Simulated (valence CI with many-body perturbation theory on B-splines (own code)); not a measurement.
# Ac⁸⁴⁺: calculated level list

Computed by valence CI with perturbative core correlation (CI+MBPT): three valence electrons over a frozen Dirac-Fock core [He], a basis of 11 s, 11 p, 10 d, 8 f, 5 g, 2 h functions for each j, with the one-electron correlation potential Σ1, the two-electron term Σ2, the three-electron term Σ3, Breit, model QED; selected CI, second order for the rest, scaled by the run's own slope (own B-spline code, finite nucleus).

The last digits are not significant, and no measured levels were compared; by estimate large intervals hold to a few tenths of a per cent, small ones and those within an open d or f shell to about a per cent.

Levels 91 to 135 of 216, with energies above the lowest level, (2s^2 2p1/2) J=1/2. "Leading %" is the weight of the configuration and term that name the level; weights of strongly mixed levels are sums over their largest components and can fall short, so below about 35 % the name and the second component can differ from the true leading terms, or belong to a minority configuration. In the jj column 3d3/2^4 stands for four electrons in 3d with j = 3/2. Lifetimes count E1, E2, E3, M1 and M2 decay at the calculated energies, and are blank where another channel may lead or the interval is too uncertain; long ones can be off by a factor of two.

```csv
No.,Configuration,Term,J,E (Ry),Leading %,Lifetime,Second component,Leading jj
91,2s.2p.3d,2D°,5/2,1613.4,59,205 as,22 % 2s.2p.3d 2F°,2s 2p3/2 3d5/2 (94 %)
92,2s.2p.3d,2P°,3/2,1613.5,70,290 as,9 % 2s.2p.3d 4D°,2s 2p3/2 3d5/2 (100 %)
93,2p2.3d,2D,5/2,1614.7,38,215 as,31 % 2p2.3d 2F,2p1/2 2p3/2 3d3/2 (100 %)
94,2p2.3d,2D,3/2,1615.1,47,211 as,19 % 2p2.3d 2P,2p1/2 2p3/2 3d3/2 (100 %)
95,2p2.3d,2P,1/2,1616.1,40,203 as,30 % 2p2.3d 4P,2p1/2 2p3/2 3d3/2 (100 %)
96,2p2.3d,4D,7/2,1630.3,47,6.23 fs,38 % 2p2.3d 4F,2p1/2 2p3/2 3d5/2 (100 %)
97,2p2.3d,2G,9/2,1631.6,66,11.0 fs,34 % 2p2.3d 4F,2p1/2 2p3/2 3d5/2 (100 %)
98,2p2.3d,2P,3/2,1632.0,43,383 as,23 % 2p2.3d 4P,2p1/2 2p3/2 3d5/2 (100 %)
99,2p2.3d,2F,5/2,1632.1,44,324 as,18 % 2p2.3d 4D,2p1/2 2p3/2 3d5/2 (100 %)
100,2p2.3d,2D,5/2,1633.5,52,195 as,33 % 2p2.3d 4P,2p1/2 2p3/2 3d5/2 (100 %)
101,2p2.3d,2F,7/2,1634.0,72,182 as,13 % 2p2.3d 4F,2p1/2 2p3/2 3d5/2 (100 %)
102,2p2.3d,2D,3/2,1635.0,58,267 as,28 % 2p2.3d 2P,2p1/2 2p3/2 3d5/2 (100 %)
103,2p2.3d,2P,1/2,1635.4,55,259 as,39 % 2p2.3d 2S,2p1/2 2p3/2 3d5/2 (100 %)
104,2s2.4s,2S,1/2,1638.4,98,2.05 fs,,2s^2 4s (98 %)
105,2s2.4p,2P°,1/2,1641.9,98,3.65 fs,,2s^2 4p1/2 (98 %)
106,2s.2p.4s,4P°,1/2,1656.7,78,2.21 fs,21 % 2s.2p.4s 2P°,2s 2p1/2 4s (100 %)
107,2s.2p.4s,4P°,3/2,1659.4,57,2.13 fs,43 % 2s.2p.4s 2P°,2s 2p1/2 4s (100 %)
108,2s.2p.4p,4D,1/2,1659.8,66,1.90 fs,21 % 2s.2p.4p 2P,2s 2p1/2 4p1/2 (100 %)
109,2s.2p.4s,2P°,1/2,1660.2,88,2.20 fs,12 % 2s.2p.4s 4P°,2s 2p1/2 4s (100 %)
110,2s.2p.4p,4D,3/2,1662.5,38,1.31 fs,35 % 2s.2p.4p 2D,2s 2p1/2 4p1/2 (100 %)
111,2s.2p.4p,4P,1/2,1663.7,41,2.16 fs,30 % 2s.2p.4p 2S,2s 2p1/2 4p1/2 (100 %)
112,2s2.4p,2P°,3/2,1673.3,98,7.10 fs,,2s^2 4p3/2 (98 %)
113,2s2.4d,2D,3/2,1675.3,98,583 as,,2s^2 4d3/2 (98 %)
114,2s2.4d,2D,5/2,1683.4,98,667 as,,2s^2 4d5/2 (98 %)
115,2s2.4f,2F°,5/2,1684.5,98,1.26 fs,,2s^2 4f5/2 (98 %)
116,2s2.4f,2F°,7/2,1688.2,98,1.32 fs,,2s^2 4f7/2 (98 %)
117,2p2.4s,4P,1/2,1688.3,43,2.24 fs,31 % 2p2.4s 2S,2p1/2^2 4s (95 %)
118,2p2.4p,2P°,1/2,1691.2,46,790 as,36 % 2p2.4p 4D°,2p1/2^2 4p1/2 (96 %)
119,2s.2p.4p,4P,3/2,1691.5,30,3.09 fs,27 % 2s.2p.4p 4D,2s 2p1/2 4p3/2 (100 %)
120,2s.2p.4d,4F°,3/2,1693.3,57,1.09 fs,15 % 2s.2p.4d 2D°,2s 2p1/2 4d3/2 (100 %)
121,2s.2p.4p,2D,5/2,1694.4,43,7.37 fs,40 % 2s.2p.4p 4D,2s 2p1/2 4p3/2 (100 %)
122,2s.2p.4p,2D,3/2,1694.5,39,1.92 fs,26 % 2s.2p.4p 2P,2s 2p1/2 4p3/2 (100 %)
123,2s.2p.4p,2P,1/2,1694.7,43,1.42 fs,20 % 2s.2p.4p 2S,2s 2p1/2 4p3/2 (96 %)
124,2s.2p.4d,2F°,5/2,1696.0,37,1.88 fs,37 % 2s.2p.4d 4F°,2s 2p1/2 4d3/2 (100 %)
125,2s.2p.4d,2D°,3/2,1696.5,27,565 as,22 % 2s.2p.4d 2P°,2s 2p1/2 4d3/2 (100 %)
126,2s.2p.4d,4D°,1/2,1696.8,50,540 as,42 % 2s.2p.4d 2P°,2s 2p1/2 4d3/2 (98 %)
127,2s.2p.4d,4D°,5/2,1701.5,28,661 as,25 % 2s.2p.4d 4P°,2s 2p1/2 4d5/2 (100 %)
128,2s.2p.4f,4G,5/2,1702.4,44,1.28 fs,19 % 2s.2p.4f 4F,2s 2p1/2 4f5/2 (100 %)
129,2s.2p.4d,2F°,7/2,1704.3,43,657 as,34 % 2s.2p.4d 4F°,2s 2p1/2 4d5/2 (100 %)
130,2s.2p.4d,2F°,5/2,1704.6,36,661 as,28 % 2s.2p.4d 2D°,2s 2p1/2 4d5/2 (100 %)
131,2s.2p.4d,2P°,3/2,1704.7,39,669 as,30 % 2s.2p.4d 2D°,2s 2p1/2 4d5/2 (100 %)
132,2s.2p.4f,2G,7/2,1705.2,39,1.29 fs,34 % 2s.2p.4f 4G,2s 2p1/2 4f5/2 (100 %)
133,2s.2p.4f,4G,5/2,1705.3,30,1.28 fs,30 % 2s.2p.4f 2F,2s 2p1/2 4f5/2 (100 %)
134,2s.2p.4f,4F,3/2,1705.3,46,1.27 fs,43 % 2s.2p.4f 2D,2s 2p1/2 4f5/2 (100 %)
135,2s.2p.4f,2G,7/2,1706.1,25,1.33 fs,25 % 2s.2p.4f 4D,2s 2p1/2 4f7/2 (100 %)
```

The run behind this took 33 s of wall time on one thread of AMD EPYC 9R45 (Zen 5). The host was shared, so the time is rough.
